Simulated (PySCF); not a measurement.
C₄H₄ClF₂O (doublet state).
Z-matrix (Å and degrees, GFN2-xTB geometry), rows numbered from 1:
```
F 
C   1  1.3324
F   2  1.3324  1  110.59
C   2  1.4478  1  120.66  3  -148.89
Cl  4  1.8528  2  110.01  1    72.90
C   4  1.5327  2  116.58  1  -156.04
O   6  1.4257  4   90.84  2   111.26
C   7  1.4257  6   92.89  4     6.36
H   6  1.0923  4  115.70  2    -4.47
H   6  1.0923  4  114.23  2  -133.99
H   8  1.0923  4  115.65  2     4.52
H   8  1.0924  4  114.21  2   133.99
```

The hyperfine couplings belong to this conformer and change with its torsions.

The species is `C1OCC1([C](F)F)Cl` [radical].

Level of theory: PySCF, UKS B3LYP, pcH-1 on C Cl F H O, non-relativistic, mean-field spin-orbit, GIAO. Geometry: GFN2-xTB, one conformer, isolated molecule. The geometry wasn't refined by DFT: couplings that depend on bond lengths, twists or pyramidal angles can differ widely from those at the functional's own minimum. No stability test was run, so a lower SCF solution isn't excluded.

Q: Predict the first-order ENDOR lines of F1/F3, H10/H12, H9/H11 and Cl5 under fast tumbling at B = 339.1 mT (X band).

A: ν± = |νn ± a/2|, one line for each electron-spin manifold; νn = |g_N| × 7.62259 MHz/T × B.

```tsv
nuclei	isotope	g_N	νn (MHz)	a_iso (MHz)	lower line (MHz)	upper line (MHz)
F1/F3	19F	5.2577	13.59	190.19	81.51	108.69
H10/H12	1H	5.5857	14.44	3.65	12.61	16.26
H9/H11	1H	5.5857	14.44	0.84	14.02	14.86
Cl5	35Cl	0.5479	1.42	30.09	13.63	16.46
```

Q: Which pairs are centred on the nuclear Larmor frequency, and which on half the coupling?

A: Centred on νn, since |a| < 2νn: H10/H12 and H9/H11. Centred on |a|/2 and split by 2νn: F1/F3 and Cl5.

Q: At what field would the lower line of F1/F3 fall to zero frequency?

A: Where νn = |a|/2, that is B = 95.10 MHz/(5.2577 × 7.62259 MHz/T) = 2370 mT, as far as first order holds there.

Main isotope only: 35Cl (natural samples also hold 24 % 37Cl, magnetic too, which adds its own pattern).

Hardware: Intel Xeon at 2.50 GHz, one thread (shared host). Cost: 2.3 min of wall time (grids of density and orbitals included), 0.94 GiB resident at most.
